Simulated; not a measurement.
Reactions of `C=C(F)Cl`.

Calculated with an electronic-structure code (gas phase, PBE0-D4/def2-TZVP geometries, no zero-point term in ΔE). CBS: MP2 limit from def2 TZ/QZ plus the TZ coupled-cluster correction, frozen cores. This one scheme is used for every species. DFT in def2-TZVPP. def2 core potentials past Kr. For Sn outer-core shells are correlated without core-valence functions, which leaves a few kJ/mol of doubt a bond. Each species was taken in one conformer, which may not be the lowest.

```tsv
reaction	ωB97X-V (kJ/mol)	CCSD(T)/CBS(def2) (kJ/mol)
`C=C(F)Cl` + `[NH2][AlH2]` → `C=C(F)[NH][AlH2]` + HCl	-40	-38
`C=C(F)Cl` + H₂ → `C=CCl` + H–F	-85	-103
`C=C(F)Cl` + silanol → `C=C(Cl)O[SiH3]` + H–F	-12	-22
`C=C(F)Cl` + `[NH2][SnH3]` → `C=C(F)[NH][SnH3]` + HCl	-53	-50
```

Largest T1 diagnostic: 0.013, for `C=C(F)[NH][SnH3]`.

Wall-clock times of runs on species here: PBE0-D4/def2-TZVP vibrational analysis (8 runs), 0.15 to 73 s each. They ran on 2 to 4 threads of Intel Xeon Platinum 8488C (where recorded). Some shared hosts; development build.
